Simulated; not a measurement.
`[SiH3]C1(Br)O[SiH2]1`. The species carries charge 0 and has multiplicity 1.

```xyz
10

Si   -1.589    0.214   -0.054
C     0.246    0.366    0.301
Br    0.546    1.422    1.920
O     1.078    0.784   -0.803
Si    1.604   -0.704   -0.247
H    -1.747   -0.638   -1.263
H    -2.242   -0.432    1.110
H    -2.171    1.556   -0.298
H     1.400   -1.842   -1.166
H     2.874   -0.726    0.501
```

Task: What are the harmonic wavenumbers in cm⁻¹ at PBE0-D4/def2-TZVP (finite differences of forces, unscaled)? (Estimate.)

Result: Computed: 127, 142, 159, 216, 299, 352, 487, 600, 612, 656, 664, 747, 806, 887, 911, 937, 941, 957, 1113, 2223, 2244, 2254, 2266, 2296.

Task: Is this a minimum?

Result: Yes, all 24 modes are real.

Task: Give the ideal-gas thermochemistry at 298.15 K and 1 bar (rigid rotor, harmonic oscillator; point group C1, symmetry number 1).

Result: Zero-point energy 136.9 kJ/mol; H(298) − E = 158.8 kJ/mol; entropy 361.8 J/(mol·K), of which translation 172.8, rotation 120.5, vibration 68.4; G(298) − E = 50.9 kJ/mol.

Task: And at 400, 500, 600, 800 and 1000 K?

Result: 
```
T (K)  H − E (kJ/mol)  S (J/mol/K)  G − E (kJ/mol)
  400           171.8        399.3            12.1
  500           186.6        432.2           -29.5
  600           202.8        461.6           -74.2
  800           238.2        512.5          -171.8
 1000           276.6        555.3          -278.7
```

Task: Rotational constants (cm⁻¹)?

Result: 0.07807, 0.05254, 0.03499.

Wall times of runs on this molecule (10 atoms): PBE0-D4/def2-TZVP relaxation, 53 s; PBE0-D4/def2-TZVP vibrational analysis, 3.7 min. They ran on 4 threads of Arm Neoverse V2. The hosts were shared, and the program was a development build.
